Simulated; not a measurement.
## Worked example: the barrier

An elementary step of CH9NOSi, closed shell (CH₇NOSi ([CH3][NH][SiH2][OH]) + H₂ → CH₇NOSi ([CH3][NH2][SiH2][O]) + H₂; bonds formed: N2–H7, H8–H13; bonds broken: O6–H13, H7–H8). “Start” is the structure reached by relaxing down from the saddle towards the reactants; PBE0-D4/def2-TZVP structures. The saddle:

```xyz
13
angstrom
Si -1.2708 0.6872 0.2784
N -0.0106 -0.6586 0.0508
C 0.7662 -0.6328 -1.1944
H -2.4214 -0.0320 0.8935
H -1.6384 1.1112 -1.1008
O -0.4648 1.7152 1.1689
H 0.6910 -0.2998 0.9027
H 1.2823 0.4187 1.7162
H -0.3520 -1.5915 0.2541
H 1.5558 -1.3848 -1.1679
H 0.1261 -0.8051 -2.0607
H 1.2289 0.3499 -1.2907
H 0.5076 1.1220 1.5500
```

Basis: def2-TZVPP and def2-QZVPP; cores frozen in the correlated methods.

Energies in eV:

| quantity | saddle | start |
| --- | --- | --- |
| Hartree–Fock, triple zeta (X = 3) | -12554.83347 | -12557.47872 |
| Hartree–Fock, quadruple zeta (X = 4) | -12555.33353 | -12557.98664 |
| MP2 correlation, X = 3 | -22.22401 | -21.53106 |
| MP2 correlation, X = 4 | -23.78852 | -23.09703 |
| CCSD(T) correlation, X = 3 | -24.16435 | -23.51534 |

(1) Work out the barrier at the basis limit: extrapolate Hartree–Fock as E(X) = E∞ + A exp(−7.88 √X) and the MP2 correlation as E(X) = E∞ + B X^−2.97 (the exponents that Neese and Valeev fitted for def2-TZVPP and QZVPP), then add CCSD(T) − MP2 in triple zeta.

No T1 diagnostic of these runs exceeds 0.014.

## Answers

(1) Each step is linear, so take the differences first (saddle − start): Hartree–Fock 2.64525 (X = 3) and 2.65311 (X = 4); MP2 correlation -0.69295 and -0.69149; CCSD(T) correlation -0.64901.
Two points give E∞ = E(4) + w [E(4) − E(3)], with w = 1/(exp(7.88 (2 − √3)) − 1) = 0.1377 for Hartree–Fock and w = 1/((4/3)^2.97 − 1) = 0.7407 for the correlation.
Hartree–Fock: 2.65311 + 0.1377 × 0.00786 = 2.6542 eV.
MP2 correlation: -0.69149 + 0.7407 × 0.00146 = -0.6904 eV.
CCSD(T) − MP2: -0.64901 − (-0.69295) = 0.0439 eV.
Sum: 2.6542 + (-0.6904) + 0.0439 = 2.0077 eV, or 46.30 kcal/mol. Plain CCSD(T) in triple zeta gives 1.9962 eV, so the larger basis shifts the result by 0.0115 eV.

Labels in which every atom is bracketed show which atoms are joined, not bond orders.

For scale, one of the runs: CCSD(T)/def2-TZVPP, 261 basis functions, launched by `dft run in.yaml --threads 4 --pin off --events-out ev --progress --plain --max-ram 9574MiB`. The run took 2.8 min on 4 CPU threads of an Arm Neoverse V1 (shared host), with 6.3 GiB of host memory at its peak.
